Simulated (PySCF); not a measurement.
Ga(IMe)Et3, C₁₁H₂₃GaN₂.
SMILES: `C[CH2][Ga]([CH2]C)([CH2]C)<-[c-]1n(C)cc[n+]1C`

The closed-shell ground state was solved at several levels (PySCF, density fitting, gas phase). One conformer (not necessarily the lowest) at the PBE0-D3(BJ)/def2-SVP geometry, without solvent, vibrations or thermal averaging. Relativistic effects, spin–orbit coupling among them, are left out although an element past zinc is present.

| level | basis functions | total energy (Eh) | HOMO (eV) | LUMO (eV) | gap (eV) | dipole (D) |
| --- | --- | --- | --- | --- | --- | --- |
| PBE0/pcSseg-1 (pcSseg-2 on Ga) | 399 | -2466.4239 | -5.78 | -0.14 | 5.64 | 7.22 |
| PBE/pcSseg-1 (pcSseg-2 on Ga) | 399 | -2466.3207 | -4.62 | -1.10 | 3.52 | 7.04 |

(1) What might B3LYP/pcSseg-1 (pcSseg-2 on Ga) (399 basis functions) give for the same quantities?

(2) Over all these levels, which gives the widest orbital gap and which the narrowest?

(3) In the pcSseg-1 (pcSseg-2 on Ga) basis, how does the gap go with the fixed share of exact exchange?

(4) How far do the dipole and the HOMO energy spread over the levels?

Answers

(1) Total energy -2467.4027 Eh, HOMO -5.57 eV, LUMO -0.36 eV, gap 5.21 eV, dipole 7.23 D.

(2) PBE0/pcSseg-1 (pcSseg-2 on Ga) (global hybrid, 25 % exact exchange) has the widest, 5.64 eV, and PBE/pcSseg-1 (pcSseg-2 on Ga) (GGA) the narrowest, 3.52 eV. From the narrowest to the widest the HOMO moves by -1.16 eV and the LUMO by +0.96 eV.

(3) PBE (0 %) 3.52 eV; B3LYP (20 %) 5.21 eV; PBE0 (25 %) 5.64 eV. Each rise in the share widens the gap here.

(4) The dipole runs from 7.04 to 7.23 D (mean 7.16 D) and the HOMO from -5.78 to -4.62 eV.

Wall times with 37 atoms in the input: PBE/pcSseg-1 Ga:pcSseg-2 NMR shielding, 2 min; B3LYP/pcSseg-1 Ga:pcSseg-2 NMR shielding, 2 min; PBE0/pcSseg-1 Ga:pcSseg-2 NMR shielding, 2.2 min. They ran on 2 threads of Intel Xeon 6975P-C. This isn't a like-for-like benchmark. The hosts were shared with other jobs.
